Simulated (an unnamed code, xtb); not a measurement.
# Isomers of C4H7N3O in order of energy

9 gas-phase structures of C4H7N3O, from a drawn sample of its isomers (lower ones may exist). Each was relaxed with GFN2-xTB; where two conformers were screened, the lower at r2SCAN-D4/def2-SVP is listed:

A. `COc1ncnn1C`, a singlet
B. `COCc1ncn[nH]1`, a singlet
C. `COc1nn[nH]c1C`, a singlet
D. `COc1cnn(C)n1`, a singlet
E. `C[C@H](O)c1nc[nH]n1`, a singlet
F. `COc1nncn1C`, a singlet
G. `COc1cn(C)nn1`, a singlet
H. `COc1n[nH]cc1N`, a singlet
I. `Cn1cnc(CO)n1`, a singlet

Task: Make a reasoned guess at their ranking by r2SCAN-D4/def2-SVP single-point energy.

Result: Calculated order at r2SCAN-D4/def2-SVP: E (0.0), I (4.5), A (4.7), B (10.9), H (14.9), F (15.2), D (20.9), C (21.9), G (27.4) kcal/mol. Less than 1 kcal/mol parts I and A; H and F; D and C, so the order within those pairs means little.

Energies above the lowest of each column, in kcal/mol; the last columns are at B3LYP/def2-SVP geometries and were run for some of them only (a dash: not run or not comparable):

```
structure  GFN2-xTB  HF/STO-3G  r2SCAN-D4/def2-SVP  B3LYP/def2-SVP  CCSD(T)/def2-SVP + ΔMP2/def2-TZVPP
        E      12.0        9.4                 0.0             0.0                                 0.0
        I       8.7       10.5                 4.5             3.3                                 4.8
        A       0.0        0.0                 4.7             3.6                                 9.6
        B      16.9        8.4                10.9             8.9                                12.5
        H      21.4       23.6                14.9            14.7                                   –
        F       5.1        5.7                15.2               –                                   –
        D      15.5       14.9                20.9               –                                   –
        C      22.0       15.3                21.9               –                                   –
        G      20.8       19.2                27.4               –                                   –
```

CCSD(T)/def2-SVP + ΔMP2/def2-TZVPP puts E lowest of those it was run on; GFN2-xTB picks A, HF/STO-3G picks A. Some further structures that were screened fall inside this span and aren't listed. Flexible structures stand in one conformer each, not always the lowest. I keeps a small imaginary mode. Frequencies (GFN2-xTB) were run for A, B, E, I alone. ΔMP2 is the change of the MP2 energy from the smaller to the larger basis.

Over these structures GFN2-xTB departs from r2SCAN-D4/def2-SVP by 6.2 kcal/mol on average once a common shift is removed. The r2SCAN-D4/def2-SVP energy: about 1.9 s on a shared host (unnamed code).

Hardware used for the timed runs behind this: 4 threads of Arm Neoverse V1. The machines were shared with other jobs. The unnamed code was a development build.
